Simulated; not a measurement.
Pulling on the Bi1–H2 bond in BiFH2 (SMILES [F][BiH2]) (multiplicity 1 held, fragments rigid). Energies count from the point at 1.806 Å.
Geometry at that point (charge 0, multiplicity 1):
| atom | x (Å) | y (Å) | z (Å) |
|---|---|---|---|
| Bi | -0.0977 | -0.1152 | 0.1228 |
| H | -1.5778 | 0.1833 | -0.8682 |
| H | 0.3239 | -1.5108 | -0.9431 |
| F | 1.0407 | 1.2094 | -0.9316 |

Restricted levels (R-, RO-) in cc, def2 and unpolarised 6-31G sets keep to the state of the molecule at rest. U- levels take the lowest unrestricted solution at each point, which mixes spins at long bonds. Active spaces are followed from a long bond inwards. Curves can end on different states.

Cores are frozen in the correlated methods. Filled d and f shells under p-block atoms count as core.

Codes used: the program with Gaussian orbitals. Each number belongs to the level named beside it. In def2 rows elements past Kr take small-core potentials, without spin–orbit coupling.

```json
[
 {"level": "U-MP2/def2-SVP", "energy at R = 5.779 Å (kJ/mol)": "225.9"},
 {"level": "R-SCS-MP2/def2-SVP", "energy at R = 5.779 Å (kJ/mol)": "230.2"},
 {"level": "U-SCS-MP2/def2-SVP", "energy at R = 5.779 Å (kJ/mol)": "[?]"},
 {"level": "R-CCSD/def2-SVP", "energy at R = 5.779 Å (kJ/mol)": "273.4"},
 {"level": "R-CCSD(T)/def2-SVP", "energy at R = 5.779 Å (kJ/mol)": "208.2"},
 {"level": "R-CCSDT/def2-SVP", "energy at R = 5.779 Å (kJ/mol)": "244.2"},
 {"level": "R-CCSDT(Q)/def2-SVP", "energy at R = 5.779 Å (kJ/mol)": "240.7"},
 {"level": "CASSCF(2,2)/def2-SVP", "energy at R = 5.779 Å (kJ/mol)": "223.5"},
 {"level": "FIC-MRCISD+Q on CASSCF(2,2)/def2-SVP", "energy at R = 5.779 Å (kJ/mol)": "242.8"}
]
```

At this length the bond is broken and a single closed-shell determinant is a poor reference: R-CCSD ends too high and R-CCSD(T) too low, which is a failure of these methods and not the bond's true energy.

### Question
What belongs in the gaps?

### Answer

- U-SCS-MP2/def2-SVP, energy at R = 5.779 Å (kJ/mol): 235.2

Doubts at one or more of the structures used: a spin-contaminated determinant (U-MP2/def2-SVP, U-SCS-MP2/def2-SVP); a restricted determinant that unrestricted orbitals would lower (R-SCS-MP2/def2-SVP, R-CCSD/def2-SVP, R-CCSD(T)/def2-SVP, R-CCSDT/def2-SVP, R-CCSDT(Q)/def2-SVP); other coupled-cluster roots lie near (R-CCSD/def2-SVP, R-CCSD(T)/def2-SVP, R-CCSDT/def2-SVP, R-CCSDT(Q)/def2-SVP); T1 above 0.05 (R-CCSD/def2-SVP, R-CCSD(T)/def2-SVP, R-CCSDT/def2-SVP, R-CCSDT(Q)/def2-SVP).
